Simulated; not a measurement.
Reactions of `C=COc1ccccc1`.

Program: an electronic-structure code. Geometries: PBE0-D4/def2-TZVP. ΔE: electronic, gas phase. CBS: MP2 limit from def2 TZ/QZ plus the TZ coupled-cluster correction, frozen cores. This one scheme is used for every species, atoms too. For atomizations the MP2-based limit and the directly extrapolated one differ by several kJ/mol either way, and by 10 to 25 for some Ge, Se and Sn compounds, so smaller differences from it don't rank the levels. Open shells (•) are unrestricted, without spin–orbit coupling. Spin–orbit coupling would lower the free atoms: a little for C, O. Elements past krypton have def2 core potentials. For Sn outer-core shells are correlated without core-valence functions, so the limit isn't a true one: a few kJ/mol of doubt a bond, and 10 to 20 or more in all where bonds break to atoms. Each species was taken in one conformer, which may not be the lowest.

| reaction | CCSD/CBS(def2) (kJ/mol) |
| --- | --- |
| `C=COc1ccccc1` + `[Cl][SnH3]` → `C=[CH][SnH2][Cl]` + `Oc1ccccc1` | -54 |
| `C=COc1ccccc1` + `OCO` → `C=COCO` + `Oc1ccccc1` | -2 |
| `C=COc1ccccc1` → 8 C• + 8 H• + O• | 7801 |
| `C=COc1ccccc1` → `CC(=O)c1ccccc1` | -104 |
| `C=COc1ccccc1` → `c1ccc2c(c1)COC2` | -60 |

**Question.** Give the CCSD(T)/CBS values in the same order. (An estimate is asked.)

**Answer.** The program gave: -54, -1, 7955, -105, -57 kJ/mol.

Largest T1 diagnostic: 0.013, for `CC(=O)c1ccccc1`.

Wall-clock times of runs on species here: PBE0-D4/def2-TZVP vibrational analysis (3 runs), 15 to 77 s each. They ran on 2 to 4 threads of AMD EPYC 7R13 or Intel Xeon Platinum 8488C (where recorded), plus one NVIDIA H100 GPU for one of the runs. Some shared hosts and GPUs; development build.
